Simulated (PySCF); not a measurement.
Al(F)3(NH3) (AlF₃H₃N), SMILES N.[F][Al]([F])[F] (of its parts, which are bonded in the computed structure), neutral, multiplicity 1. Atoms are numbered in the order given.

```xyz
8

Al     0.0000     0.0000     0.2617
F      1.4234     0.8218     0.5618
F      0.0000    -1.6436     0.5618
F     -1.4234     0.8218     0.5618
N      0.0000     0.0000    -1.7489
H     -0.8295     0.4789    -2.1095
H      0.0000    -0.9579    -2.1095
H      0.8295     0.4789    -2.1095
```

Geometry optimised at B3LYP-D3(BJ)/def2-SVP.

These are B3LYP/def2-TZVP run with PySCF values and carry that method's errors.

ESP charges are fitted to the potential on shells at 1.4 to 2.0 van der Waals radii. Atomic charges (e):

```
atom  Mulliken    IAO  meta-Löwdin  ESP fit
----  --------  -----  -----------  -------
Al1        ___   1.52         1.38     1.31
F2         ___  -0.60        -0.57    -0.51
F3         ___  -0.60        -0.57    -0.51
F4         ___  -0.60        -0.57    -0.51
N5         ___  -0.64        -0.50    -1.01
H6         ___   0.31         0.27     0.41
H7         ___   0.31         0.27     0.40
H8         ___   0.31         0.27     0.41
```

Complete the blanks. (An estimate is asked for; the answer gives what the named calculation found.)


- Al1, Mulliken: 0.82
- F2, Mulliken: -0.39
- F3, Mulliken: -0.39
- F4, Mulliken: -0.39
- N5, Mulliken: -0.52
- H6, Mulliken: 0.29
- H7, Mulliken: 0.29
- H8, Mulliken: 0.29
